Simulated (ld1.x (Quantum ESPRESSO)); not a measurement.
# Building the PAW potential for manganese (PBE, scalar-relativistic).

- Element: manganese
- Generator: ld1.x (Quantum ESPRESSO) 7.5
- Type: PAW
- Functional: PBE
- Relativity: scalar-relativistic
- Frozen core: [Ne] 3s2
- Valence charge: 13
- Reference configuration: 3p6 3d5 4s1 4p0 (charge +1)
- Partial waves: 4s (bound): rcut 2.25, rcutus 2.45 bohr; 4s channel at 0.7 Ry: rcut 2.25, rcutus 2.45 bohr; 3p (bound): rcut 1.50, rcutus 1.80 bohr; 4p (bound, empty): rcut 1.50, rcutus 1.80 bohr; 3d (bound): rcut 1.55, rcutus 2.10 bohr; 3d channel at 0.1 Ry: rcut 1.55, rcutus 2.10 bohr
- Local potential: all-electron potential smoothed inside 1.85 bohr (lloc = -1)
- Core correction: a·sin(br)/r model core inside 0.85 bohr
- Augmentation charge: PSQ, inside the norm-conserving radii

All-electron outer shells of the reference configuration (PBE, scalar-relativistic, ld1.x):

```
shell  level (eV)  outermost node (bohr)  outermost maximum (bohr)
   3s      -94.10                   0.34                      0.74
   3p      -62.83                   0.31                      0.75
   3d      -14.91                      –                      0.76
   4s      -11.88                   1.05                      2.38
   4p       -7.19                   1.15                      2.95
```

Results:

```
Cutoffs needed                            : 25 Ry and 45 Ry (the cutoffs (Ry, on a coarse ladder) from which the occupation-weighted sum of valence levels, in a spherical-Bessel basis at the reference potential, stays within 10 and 1 mRy of its value at 400 Ry) The cutoffs count occupied waves only; the empty 4p level needs 40 Ry at the loose tolerance.
Ghost test                                : no extra level below or beside the all-electron valence levels (s, p, d, f tested) (spherical-Bessel basis up to 400 Ry, 20 bohr box)
Configuration tests                       : test run stopped at test 6 of 7 (negative rho), 2 before it not solved; not counted: 3p6 3d4 4s0 4p0 (solver errors, printed error -1261 eV); 3p6 3d3 4s0 4p0 (solver errors, printed error -1071 eV)
Lowest eigenvalue of the overlap operator : 0.10 (p channel)
Density cutoff estimated by the generator : 176 Ry
```

Generation and tests took about 2.7 s on one core of a shared server CPU.
